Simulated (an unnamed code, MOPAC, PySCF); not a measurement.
Molecule: CNO, charge 0, multiplicity 2. SMILES: [N]=C=O
Coordinates optimised at B3LYP-D3(BJ)/def2-TZVP (unnamed code):
```
C
O 1 1.1754
N 1 1.2216 2 180.00
```
Charge 0, spin multiplicity 2.

Wanted: vertical electron affinity to the singlet, in eV. Terms: valence correlation only; open shells spin-unrestricted; each state is the SCF solution reached for its charge and spin; non-relativistic; spin-orbit terms left out; no dispersion term unless named; six Cartesian d functions in 6-31G* and its kin unless marked 5d. CBS(X,Y): correlation extrapolated as X^-3; Hartree-Fock from the larger set. [CCSD(T)-MP2]/basis is that difference in the basis named. Ab initio and DFT rows: single points at B3LYP-D3(BJ) geometries (unnamed code). Semi-empirical rows: differences of heats of formation at the shared geometry for vertical values. Anions need diffuse functions, which STO-3G, LANL2DZ, def2-SVP, cc-pVDZ and Pople sets without + lack.

```json
[
 {"species": "charge -1, singlet", "coefficient": "-1", "E at B3LYP/6-31G* (unnamed code), Eh": "-168.09901", "E at M06-2X/def2-TZVPD (PySCF), Eh": "-168.13269", "heat of formation at MNDO (MOPAC), kcal/mol": "-29.43"},
 {"species": "charge 0, doublet", "coefficient": "+1", "E at B3LYP/6-31G* (unnamed code), Eh": "-168.00082", "E at M06-2X/def2-TZVPD (PySCF), Eh": "-168.00397", "heat of formation at MNDO (MOPAC), kcal/mol": "32.90"}
]
```

Coupled cluster (unnamed code) is a level with limits of its own, used here on species with T1 under 0.025 (0.045 for open shells) and stable references: RI-MP2/CBS(aug-cc-pVTZ,aug-cc-pVQZ)+[CCSD(T)-MP2]/aug-cc-pVTZ. Value to compare with, RI-MP2/CBS(aug-cc-pVTZ,aug-cc-pVQZ)+[CCSD(T)-MP2]/aug-cc-pVTZ (unnamed code): 3.55 eV. 1 Eh = 27.2114 eV and 1 eV = 23.0605 kcal/mol.

Work the quantity out at each level, and compare with RI-MP2/CBS(aug-cc-pVTZ,aug-cc-pVQZ)+[CCSD(T)-MP2]/aug-cc-pVTZ (unnamed code).


- B3LYP/6-31G*: the sum of coefficient times E is 0.09819 Eh, or 2.672 eV. Result: 2.67 eV. Its difference against RI-MP2/CBS(aug-cc-pVTZ,aug-cc-pVQZ)+[CCSD(T)-MP2]/aug-cc-pVTZ (unnamed code) is -0.88 eV.
- M06-2X/def2-TZVPD: the sum of coefficient times E is 0.12872 Eh, or 3.503 eV. Result: 3.50 eV. Its difference against RI-MP2/CBS(aug-cc-pVTZ,aug-cc-pVQZ)+[CCSD(T)-MP2]/aug-cc-pVTZ (unnamed code) is -0.05 eV.
- MNDO: the sum of coefficient times heat of formation is 62.33 kcal/mol, or 2.70 eV. Its difference against RI-MP2/CBS(aug-cc-pVTZ,aug-cc-pVQZ)+[CCSD(T)-MP2]/aug-cc-pVTZ (unnamed code) is -0.85 eV.
